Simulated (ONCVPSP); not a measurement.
**Pseudopotential generation for In: ONCV, PBE, scalar-relativistic.**

The input file (ONCVPSP 4.0.1):

```
# ATOM AND REFERENCE CONFIGURATION
# atsym  z   nc   nv     iexc    psfile
  In 49.00    9    2        4      upf
#
#   n    l    f
    1    0    2.00
    2    0    2.00
    2    1    6.00
    3    0    2.00
    3    1    6.00
    3    2   10.00
    4    0    2.00
    4    1    6.00
    4    2   10.00
    5    0    1.75
    5    1    1.25
#
# PSEUDOPOTENTIAL AND OPTIMIZATION
# lmax
    2
#
#   l,   rc,      ep,       ncon, nbas, qcut
    0    0.80    0.00    4    7    6.60
    1    3.00    0.00    4    8    2.70
    2    2.80    0.23    4    7    3.50
#
# LOCAL POTENTIAL
# lloc, lpopt,  rc(5),   dvloc0
    4    3    0.80    6.00
#
# VANDERBILT-KLEINMAN-BYLANDER PROJECTORs
# l, nproj, debl
    0    1    1.20
    1    2    3.70
    2    1    3.70
#
# MODEL CORE CHARGE
# icmod, fcfact, rcfact
    3    4.00    1.65
#
# LOG DERIVATIVE ANALYSIS
# epsh1, epsh2, depsh
   -2.00    5.00    0.02
#
# OUTPUT GRID
# rlmax, drl
    6.00    0.01
#
# TEST CONFIGURATIONS
# ncnf
    4
# nvcnf
#   n    l    f
    2
    5    0    2.00
    5    1    1.00
#
    2
    5    0    2.00
    5    1    0.00
#
    2
    5    0    1.00
    5    1    0.00
#
    2
    5    0    1.00
    5    1    1.00
#
```

Command:

```bash
oncvpsp.x < In.dat > In.out
```

Output (shortened: citation, most of the input echo, consistency checks and plot data are left out):

```
[... start of the log left out ...]
    Residual kinetic energy error=  1.94D-01 Ha

    Energy error per electron        Cutoff
         Ha          eV             Ha
         0.01000     0.27211        8.50
         0.00100     0.02721       26.18
         0.00010     0.00272       30.95
         0.00001     0.00027       39.60

   Wellstate for l =  2  n =  5
     eigenvalue =   0.2300
     asymptotic potential =   0.7300
     half-point radius =  5.8280

Calculating optimized projector #   1

 for l=   2

    Fraction of norm inside rc  0.155178
    Optimizing pswf for qcut=   3.50 a_B^-1,  ecut=   6.13 Ha
    Residual kinetic energy error=  1.02D-03 Ha

    Energy error per electron        Cutoff
         Ha          eV             Ha
         0.01000     0.27211        1.36
         0.00100     0.02721        6.18
         0.00010     0.00272       19.67
         0.00001     0.00027       24.06

Construct Vanderbilt / Kleinmman-Bylander projectors

B matrix Hermiticity error, ll=   1
   1   2   -6.3559E-05

  Orthonormal projector coefficients  8.5438E+00  8.3530E-01
oncvpsp: lschvkbb ERROR   1   0 100
```

The run stopped because the bound-state solver with the separable projectors failed.

The run took about 0.98 s on one core of a shared server CPU.
